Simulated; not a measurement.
The multiplicity was assumed; other spin states weren't computed. def2 core potentials replace the inner electrons of Rh.

Species: C8H16O10Rh2 with the pieces (SMILES) CC(=O)[O-] (charge 0, multiplicity 1).

All values below come from an electronic-structure code with r2SCAN-D4/def2-SVP. No frequencies were computed at this level.

Input:
```yaml
crystal:
  periodic: [false, false, false]
  atoms:
    - { symbol: Rh, position_ang: [-0.838854, 0.677199, 0.581579] }
    - { symbol: Rh, position_ang: [0.839285, -0.677189, -0.581611] }
    - { symbol: C, position_ang: [1.409674, -0.18988, 2.186555] }
    - { symbol: C, position_ang: [-1.409253, 0.190128, -2.186526] }
    - { symbol: C, position_ang: [2.222516, -0.270267, 3.465793] }
    - { symbol: C, position_ang: [-2.223331, 0.269129, -3.46505] }
    - { symbol: C, position_ang: [-1.320892, -2.148601, 0.664364] }
    - { symbol: C, position_ang: [1.321329, 2.148677, -0.664121] }
    - { symbol: C, position_ang: [-2.078249, -3.409651, 1.038906] }
    - { symbol: C, position_ang: [2.078299, 3.409734, -1.039419] }
    - { symbol: H, position_ang: [1.558785, -0.445915, 4.306982] }
    - { symbol: H, position_ang: [-1.557218, 0.396037, -4.312941] }
    - { symbol: H, position_ang: [2.96264, -1.060334, 3.387739] }
    - { symbol: H, position_ang: [-2.932407, 1.088742, -3.404884] }
    - { symbol: H, position_ang: [2.723441, 0.683204, 3.617811] }
    - { symbol: H, position_ang: [-2.76307, -0.667198, -3.588907] }
    - { symbol: H, position_ang: [-2.265116, -3.414591, 2.109338] }
    - { symbol: H, position_ang: [2.254413, 3.419567, -2.111676] }
    - { symbol: H, position_ang: [-1.500558, -4.281541, 0.75038] }
    - { symbol: H, position_ang: [1.505463, 4.281582, -0.74125] }
    - { symbol: H, position_ang: [-3.035528, -3.414181, 0.523315] }
    - { symbol: H, position_ang: [3.040746, 3.409286, -0.533593] }
    - { symbol: H, position_ang: [-3.101161, 1.080952, 1.997348] }
    - { symbol: H, position_ang: [3.101617, -1.080351, -1.99703] }
    - { symbol: H, position_ang: [-3.147031, 2.063181, 0.793173] }
    - { symbol: H, position_ang: [3.147132, -2.063824, -0.79385] }
    - { symbol: O, position_ang: [1.888971, -0.764907, 1.17427] }
    - { symbol: O, position_ang: [-1.888485, 0.765402, -1.174307] }
    - { symbol: O, position_ang: [0.334416, 0.449913, 2.240745] }
    - { symbol: O, position_ang: [-0.334041, -0.449666, -2.240673] }
    - { symbol: O, position_ang: [-0.267182, -2.293265, 0.004132] }
    - { symbol: O, position_ang: [0.267703, 2.29335, -0.003749] }
    - { symbol: O, position_ang: [-1.821595, -1.058111, 1.047213] }
    - { symbol: O, position_ang: [1.821962, 1.058169, -1.047018] }
    - { symbol: O, position_ang: [-2.689492, 1.865543, 1.618061] }
    - { symbol: O, position_ang: [2.6897, -1.865209, -1.618557] }
basis:
  gaussian: { orbitals: def2-svp }
hamiltonian:
  xc: r2scan
  dispersion: d4
relax:
  max_steps: 150
```

Output:

```
Functional definition: r2SCAN
4246 factors; their error is unknown
mean field evaluation 1: about -34987.9205 eV, gradient 1.3e2 eV
mean field evaluation 2: about -34956.6656 eV, gradient 1.8e2 eV
mean field evaluation 4: about -35017.7063 eV, gradient 1.3e1 eV
mean field evaluation 8: about -35018.0556 eV, gradient 4.1e-1 eV
mean field evaluation 16: about -35017.8863 eV, gradient 5.4e-2 eV
mean field -35017.88631997 eV, -1286.8835862832 hartree, gradient 7.9e-5 eV, S^2 0.000000; 0 other end points of the search recorded, 0 dependent functions left out
reference -35017.88634993 eV, -1286.8835873842 hartree; 89, 89 occupied and 305, 305 virtual orbitals, 4246 factors
relax step   1: F+E_penalty+E_count = -35018.32446417 eV  Δ(F+E_penalty+E_count) = +0.000e0 eV  max|allowed force component| = 8.921e-1 eV/Å  Δτ_max = 0.0000 Å  (39 SCF iters, accepted)
these checks for a lower state are left out or cut short: starts, cluster_reference, orbital_swaps, neighbouring_geometries, increment
4246 factors; their error is unknown
mean field evaluation 32: about -35018.0433 eV, gradient 2.4e-5 eV
mean field -35018.04334250 eV, -1286.8893567545 hartree, gradient 2.4e-5 eV, S^2 0.000000; 0 other end points of the search recorded, 0 dependent functions left out
reference -35018.04337249 eV, -1286.8893578568 hartree; 89, 89 occupied and 305, 305 virtual orbitals, 4246 factors
relax step   2: F+E_penalty+E_count = -35018.48645430 eV  Δ(F+E_penalty+E_count) = -1.620e-1 eV  max|allowed force component| = 1.016e0 eV/Å  Δτ_max = 0.1907 Å  (37 SCF iters, accepted)
these checks for a lower state are left out or cut short: starts, cluster_reference, orbital_swaps, neighbouring_geometries, increment
4246 factors; their error is unknown
mean field -35018.10240125 eV, -1286.8915271238 hartree, gradient 2.0e-5 eV, S^2 0.000000; 0 other end points of the search recorded, 0 dependent functions left out
reference -35018.10243129 eV, -1286.8915282275 hartree; 89, 89 occupied and 305, 305 virtual orbitals, 4246 factors
relax step   3: F+E_penalty+E_count = -35018.54417043 eV  Δ(F+E_penalty+E_count) = -5.772e-2 eV  max|allowed force component| = 2.394e-1 eV/Å  Δτ_max = 0.0389 Å  (37 SCF iters, accepted)
these checks for a lower state are left out or cut short: starts, cluster_reference, orbital_swaps, neighbouring_geometries, increment
4246 factors; their error is unknown
mean field -35018.10592047 eV, -1286.8916564524 hartree, gradient 1.9e-5 eV, S^2 0.000000; 0 other end points of the search recorded, 0 dependent functions left out
reference -35018.10595050 eV, -1286.8916575561 hartree; 89, 89 occupied and 305, 305 virtual orbitals, 4246 factors
relax step   4: F+E_penalty+E_count = -35018.54763258 eV  Δ(F+E_penalty+E_count) = -3.462e-3 eV  max|allowed force component| = 2.288e-1 eV/Å  Δτ_max = 0.0217 Å  (36 SCF iters, accepted)
these checks for a lower state are left out or cut short: starts, cluster_reference, orbital_swaps, neighbouring_geometries, increment
4246 factors; their error is unknown
mean field -35018.11042418 eV, -1286.8918219609 hartree, gradient 1.8e-5 eV, S^2 0.000000; 0 other end points of the search recorded, 0 dependent functions left out
reference -35018.11045421 eV, -1286.8918230643 hartree; 89, 89 occupied and 305, 305 virtual orbitals, 4246 factors
relax step   5: F+E_penalty+E_count = -35018.55241317 eV  Δ(F+E_penalty+E_count) = -4.781e-3 eV  max|allowed force component| = 4.466e-2 eV/Å  Δτ_max = 0.0143 Å  (38 SCF iters, accepted)
these checks for a lower state are left out or cut short: starts, cluster_reference, orbital_swaps, neighbouring_geometries, increment
4246 factors; their error is unknown
mean field -35018.11090634 eV, -1286.8918396800 hartree, gradient 1.8e-5 eV, S^2 0.000000; 0 other end points of the search recorded, 0 dependent functions left out
reference -35018.11093636 eV, -1286.8918407831 hartree; 89, 89 occupied and 305, 305 virtual orbitals, 4246 factors
relax step   6: F+E_penalty+E_count = -35018.55298350 eV  Δ(F+E_penalty+E_count) = -5.703e-4 eV  max|allowed force component| = 2.063e-2 eV/Å  Δτ_max = 0.0093 Å  (39 SCF iters, accepted)
these checks for a lower state are left out or cut short: starts, cluster_reference, orbital_swaps, neighbouring_geometries, increment
4246 factors; their error is unknown
mean field evaluation 64: about -35018.1111 eV, gradient 3.5e-4 eV
mean field -35018.11113378 eV, -1286.8918480382 hartree, gradient 1.9e-5 eV, S^2 0.000000; 0 other end points of the search recorded, 0 dependent functions left out
reference -35018.11116380 eV, -1286.8918491413 hartree; 89, 89 occupied and 305, 305 virtual orbitals, 4246 factors
relax step   7: F+E_penalty+E_count = -35018.55322882 eV  Δ(F+E_penalty+E_count) = -2.453e-4 eV  max|allowed force component| = 7.896e-3 eV/Å  Δτ_max = 0.0133 Å  (39 SCF iters, accepted)
these checks for a lower state are left out or cut short: starts, cluster_reference, orbital_swaps, neighbouring_geometries, increment
4246 factors; their error is unknown
mean field -35018.11119375 eV, -1286.8918502422 hartree, gradient 1.8e-5 eV, S^2 0.000000; 0 other end points of the search recorded, 0 dependent functions left out
reference -35018.11122375 eV, -1286.8918513445 hartree; 89, 89 occupied and 305, 305 virtual orbitals, 4246 factors
relax step   8: F+E_penalty+E_count = -35018.55328934 eV  Δ(F+E_penalty+E_count) = -6.052e-5 eV  max|allowed force component| = 9.692e-3 eV/Å  Δτ_max = 0.0107 Å  (39 SCF iters, accepted)
4246 factors; their error is unknown
mean field evaluation 96: about -35018.1112 eV, gradient 4.0e-3 eV
mean field -35018.11119375 eV, -1286.8918502422 hartree, gradient 3.1e-5 eV, S^2 0.000000; 1 other end points of the search recorded, 0 dependent functions left out
reference -35018.11122375 eV, -1286.8918513445 hartree; 89, 89 occupied and 305, 305 virtual orbitals, 4246 factors
Total energy: -35018.55331934 eV, -1286.9080980578 hartree
Atom 0 at    -0.806324     0.660546     0.570423 Å, force    -0.009651     0.000807    -0.000390 eV/Å
Atom 1 at     0.807444    -0.660034    -0.570441 Å, force     0.009692    -0.001061     0.000079 eV/Å
Atom 2 at     1.429194    -0.203769     2.186178 Å, force     0.008753    -0.001752     0.002081 eV/Å
Atom 3 at    -1.428116     0.203786    -2.186233 Å, force    -0.009005     0.001824    -0.002229 eV/Å
Atom 4 at     2.256980    -0.272868     3.440663 Å, force    -0.003175    -0.000177    -0.002346 eV/Å
Atom 5 at    -2.258805     0.270353    -3.438908 Å, force     0.003236     0.000095     0.002414 eV/Å
Atom 6 at    -1.335113    -2.153586     0.662585 Å, force    -0.008715     0.000351     0.003966 eV/Å
Atom 7 at     1.336109     2.154117    -0.662655 Å, force     0.008855    -0.000438    -0.004005 eV/Å
Atom 8 at    -2.109910    -3.389362     1.032146 Å, force     0.003483     0.002786    -0.001403 eV/Å
Atom 9 at     2.110151     3.389917    -1.033698 Å, force    -0.003521    -0.002760     0.001404 eV/Å
Atom 10 at     1.604072    -0.413762     4.312623 Å, force     0.000056     0.000798     0.001551 eV/Å
Atom 11 at    -1.607000     0.363337    -4.317775 Å, force     0.000017    -0.000766    -0.001585 eV/Å
Atom 12 at     2.999524    -1.077463     3.375065 Å, force     0.000913    -0.001399     0.000428 eV/Å
Atom 13 at    -2.971573     1.102778    -3.390224 Å, force    -0.001012     0.001465    -0.000446 eV/Å
Atom 14 at     2.779511     0.687874     3.572622 Å, force     0.001452     0.000593    -0.000693 eV/Å
Atom 15 at    -2.819541    -0.672509    -3.540608 Å, force    -0.001463    -0.000650     0.000671 eV/Å
Atom 16 at    -2.311045    -3.389415     2.113247 Å, force    -0.001295    -0.000415     0.001955 eV/Å
Atom 17 at     2.299559     3.394855    -2.116970 Å, force     0.001247     0.000444    -0.001996 eV/Å
Atom 18 at    -1.560173    -4.293002     0.744190 Å, force     0.000669    -0.001856    -0.000537 eV/Å
Atom 19 at     1.565440     4.293423    -0.735983 Å, force    -0.000661     0.001867     0.000567 eV/Å
Atom 20 at    -3.083935    -3.370436     0.519384 Å, force    -0.002022    -0.000032    -0.001212 eV/Å
Atom 21 at     3.089677     3.365989    -0.531860 Å, force     0.002055     0.000001     0.001174 eV/Å
Atom 22 at    -3.057058     0.939038     1.862237 Å, force     0.006152     0.002150     0.002717 eV/Å
Atom 23 at     3.058107    -0.938209    -1.862648 Å, force    -0.006309    -0.002220    -0.002667 eV/Å
Atom 24 at    -3.097041     1.904263     0.685303 Å, force     0.005600     0.003486     0.001186 eV/Å
Atom 25 at     3.098593    -1.903358    -0.685684 Å, force    -0.005685    -0.003474    -0.001158 eV/Å
Atom 26 at     1.887723    -0.787273     1.150751 Å, force    -0.002555     0.001084    -0.000137 eV/Å
Atom 27 at    -1.886387     0.787856    -1.150948 Å, force     0.002737    -0.000898     0.000193 eV/Å
Atom 28 at     0.347339     0.450657     2.246056 Å, force    -0.005599     0.001692    -0.000903 eV/Å
Atom 29 at    -0.346188    -0.450442    -2.246131 Å, force     0.005772    -0.001699     0.001093 eV/Å
Atom 30 at    -0.275844    -2.301828    -0.013371 Å, force     0.005234     0.000387    -0.003058 eV/Å
Atom 31 at     0.277010     2.302329     0.013549 Å, force    -0.005309    -0.000440     0.003176 eV/Å
Atom 32 at    -1.816569    -1.040515     1.054564 Å, force     0.003171    -0.001881    -0.000129 eV/Å
Atom 33 at     1.817564     1.041038    -1.054664 Å, force    -0.003198     0.002019     0.000260 eV/Å
Atom 34 at    -2.647936     1.754925     1.532537 Å, force    -0.006940    -0.005741    -0.004551 eV/Å
Atom 35 at     2.649193    -1.754137    -1.532780 Å, force     0.007021     0.005811     0.004533 eV/Å
Dipole moment:    -0.001940    -0.000600     0.000273 e Å
```

Cost: about 12 core-minutes (a rough figure).
